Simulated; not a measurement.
Computed with an electronic-structure code on PBE0-D4/def2-TZVP structures; ΔE is electronic, products minus reactants. CCSD(T)/CBS is the MP2 limit (def2-TZVPP, def2-QZVPP) plus CCSD(T) − MP2 in def2-TZVPP, frozen cores. This one scheme is used for every species. def2 core potentials past Kr. For Sn outer-core shells are correlated without core-valence functions, which leaves a few kJ/mol of doubt a bond. One conformer a species, not always the lowest.

Consider the ligand exchange at the Sn–S bond: `C[S][Sn][SH]` + NH₃ → `C[S][Sn][NH2]` + H₂S.

| species | CCSD(T)/CBS(def2) energy (Eh) |
| --- | --- |
| `C[S][Sn][SH]` | -1050.10903 |
| NH₃ | -56.50880 |
| `C[S][Sn][NH2]` | -707.61808 |
| H₂S | -398.97279 |

(1) Work out ΔE.

Largest T1 diagnostic among the species: 0.016.

Results:

(1) ΔE = (-707.61808) + (-398.97279) − (-1050.10903) − (-56.50880) = 0.02696 Eh = +16.9 kcal/mol.

The D4 term adds +0.8 kcal/mol with B3LYP and +0.4 kcal/mol with PBE0; it sums over pairs of atoms, weighted by their polarisabilities, and B3LYP, whose exchange is more repulsive, gets the larger term.

B3LYP here is the variant with VWN-RPA as its local correlation; programs differ in this.

Wall-clock times of runs on species here (3 to 9 atoms): PBE0-D4/def2-TZVPP single point (4 runs), 0.25 to 4.5 s each on 2 to 4 threads; MP2/def2-QZVPP single point, 16 s on 4 threads. They ran on AMD EPYC 7R13 or Arm Neoverse V2 (where recorded). Some hosts were shared with other jobs. The program was a development build.
